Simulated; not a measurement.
Computed with an electronic-structure code on PBE0-D4/def2-TZVP structures; ΔE is electronic, products minus reactants. CCSD(T)/CBS is the MP2 limit (def2-TZVPP, def2-QZVPP) plus CCSD(T) − MP2 in def2-TZVPP, frozen cores. This one scheme is used for every species. DFT in def2-TZVPP. def2 core potentials past Kr. For Br, Zr outer-core shells are correlated without core-valence functions, which leaves a few kJ/mol of doubt a bond. Scalar relativity is left out up to krypton.

`[F][Zr]([Cl])([Cl])[Br]` + acetylene → `C#[C][Zr]([F])([Cl])[Cl]` + HBr  (formal exchange of groups at a Zr–Br bond)

```tsv
species	PBE-QIDH energy (Eh)
`[F][Zr]([Cl])([Cl])[Br]`	-3640.61253
`C#C`	-77.24436
`C#[C][Zr]([F])([Cl])[Cl]`	-1143.65477
HBr	-2574.15055
```

(1) Work out ΔE.

Largest T1 diagnostic among the species: 0.016.

## Answers

(1) ΔE = (-1143.65477) + (-2574.15055) − (-3640.61253) − (-77.24436) = 0.05157 Eh = +135.4 kJ/mol. CCSD(T)/CBS gives +134.5 kJ/mol.

At CCSD(T), def2-SVP lies −9.7 kJ/mol from the extrapolated value and def2-TZVPP −7.4 kJ/mol. From BLYP to BHLYP (50 % exact exchange), in def2-TZVPP and without D4, ΔE moves by +9.9 kJ/mol.

Wall-clock times of runs on species here (2 to 7 atoms): PBE0-D4/def2-TZVPP single point (4 runs), 0.4 to 4.4 s each; PBE0-D4/def2-TZVP vibrational analysis (4 runs), 3.5 s to 2.3 min each. They ran on 2 to 4 threads of various AMD EPYC, Arm Neoverse and Intel Xeon processors (where recorded). Some hosts were shared, so the times are rough. The program was a development build.
